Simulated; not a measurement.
Computed with an electronic-structure code on PBE0-D4/def2-TZVP structures; ΔE is electronic, products minus reactants. CCSD(T)/CBS adds triple-zeta CCSD(T) − MP2 to the extrapolated MP2 energy (def2 sets, frozen cores). DFT in def2-TZVPP. Each species was taken in one conformer, which may not be the lowest.

Reaction (redistribution): `O[SiH2]F` + `C[SiH2]OB[SiH3]` → `C[SiH2]O[SiH2]F` + `OB[SiH3]`

| species | PBE-D4 energy (Eh) |
| --- | --- |
| `O[SiH2]F` | -466.23541 |
| `C[SiH2]OB[SiH3]` | -722.23450 |
| `C[SiH2]O[SiH2]F` | -796.11260 |
| `OB[SiH3]` | -392.36557 |

(1) Work out ΔE.

Largest T1 diagnostic among the species: 0.014.

Answers

(1) ΔE = (-796.11260) + (-392.36557) − (-466.23541) − (-722.23450) = -0.00826 Eh = -21.7 kJ/mol. CCSD(T)/CBS gives -22.9 kJ/mol.

Leaving LDA and LC-ωPBE aside and taking each functional with its dispersion term where it has one, the values, not all of them listed here, spread over 4.6 kJ/mol, from BHLYP-D4 to revPBE-D4. At CCSD(T), def2-SVP lies −7.9 kJ/mol from the extrapolated value and def2-TZVPP −0.3 kJ/mol.

Wall times of runs on species here (6 to 14 atoms): revPBE-D4/def2-TZVPP single point (4 runs), 1.1 to 3.8 s each; CCSD(T)/def2-TZVPP single point (4 runs), 16 s to 10 min each. They ran on 2 to 4 threads of various Arm Neoverse processors (where recorded). Some hosts were shared with other jobs. The program was a development build.
